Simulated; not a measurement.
Program: an electronic-structure code.

Input file:

```yaml
crystal:
  lattice:
    - [-2.29, -3.966396, 0.0]
    - [3.435, -1.983198, 0.0]
    - [0.0, 0.0, 7.17686]
  atoms:
    - { symbol: Be, position: [0.74128354, 0.48933859, -0.00143342] }
    - { symbol: Be, position: [0.51037508, 0.2983994, 0.24319655] }
    - { symbol: Be, position: [0.74172283, 0.48894113, 0.48835455] }
    - { symbol: Be, position: [0.57448088, 0.29195407, 0.74365245] }
    - { symbol: Be, position: [0.51208004, -0.01627963, -0.00183231] }
    - { symbol: Be, position: [0.266448, 0.78415493, 0.24272111] }
    - { symbol: Be, position: [0.51165911, -0.01629003, 0.48781366] }
    - { symbol: Be, position: [0.18925969, 1.11064362, 0.74225547] }
    - { symbol: Be, position: [0.25533267, 0.42831617, -0.00281178] }
    - { symbol: Be, position: [0.00798724, 0.2904908, 0.2430782] }
    - { symbol: Be, position: [0.2551561, 0.42863415, 0.48898312] }
    - { symbol: Be, position: [-0.0232631, 0.49725005, 0.74381734] }
    - { symbol: Be, position: [0.01683601, -0.07226596, -0.00393558] }
    - { symbol: Be, position: [0.76239199, 0.80566289, 0.24300037] }
    - { symbol: Be, position: [0.01694275, -0.07231325, 0.48889072] }
    - { symbol: Be, position: [0.78190295, 0.89100743, 0.74242178] }
    - { symbol: Li, position: [0.3763154, 0.70176755, 0.74309817] }
basis:
  ecutwfc: 420.0
kpoints:
  mp_grid: { grid: [4, 4, 3] }
hamiltonian:
  xc: pbe
scf:
  occupations: { method: gaussian, width: 0.1 }
  lower_state_search: "off"
  max_iter: 93
neb:
  images: 3
  f_tol: 0.05
  max_iterations: 8
  order_check: false
  spring: -5.0
  optimiser: fire
  final_atoms:
    - { symbol: Be, position: [0.78151817, 0.44258476, -0.00780849] }
    - { symbol: Be, position: [0.5115423, 0.34979871, 0.24777468] }
    - { symbol: Be, position: [0.76181319, 0.52752775, 0.49279323] }
    - { symbol: Be, position: [0.51114411, 0.34975188, 0.73765083] }
    - { symbol: Be, position: [0.57393731, 0.0418539, -0.0064708] }
    - { symbol: Be, position: [0.25455874, 0.90515308, 0.24693953] }
    - { symbol: Be, position: [0.5095966, 0.035135, 0.49296821] }
    - { symbol: Be, position: [0.25445227, 0.90490929, 0.73879334] }
    - { symbol: Be, position: [0.18884038, 0.22308105, -0.0079607] }
    - { symbol: Be, position: [0.01614207, 0.40563653, 0.24583152] }
    - { symbol: Be, position: [0.26582301, 0.54916903, 0.49250243] }
    - { symbol: Be, position: [0.01639969, 0.4056787, 0.73868132] }
    - { symbol: Be, position: [-0.02393873, -0.16319485, -0.00653103] }
    - { symbol: Be, position: [0.74060321, 0.84398828, 0.24835414] }
    - { symbol: Be, position: [0.00724655, 0.04276627, 0.49282952] }
    - { symbol: Be, position: [0.74096695, 0.84435554, 0.73810952] }
    - { symbol: Li, position: [0.37585523, 0.63191217, 0.99277805] }
```

Run as:

```bash
$ dft run input.yaml --threads 1 --pin off --max-ram 3072MiB --backend cpu --events-out ev --progress --plain --runs-dir out
```

Task: What happens when this is run?

Result: The input was rejected before any iteration.

```
Error: invalid value for `neb.spring`: must be finite and > 0; got -5 eV/Å²
```

The PBE path search behind this (17 atoms in its input) lasted 0.02 s of wall time on one thread of Arm Neoverse V2. The host was shared, and the program was a development build.
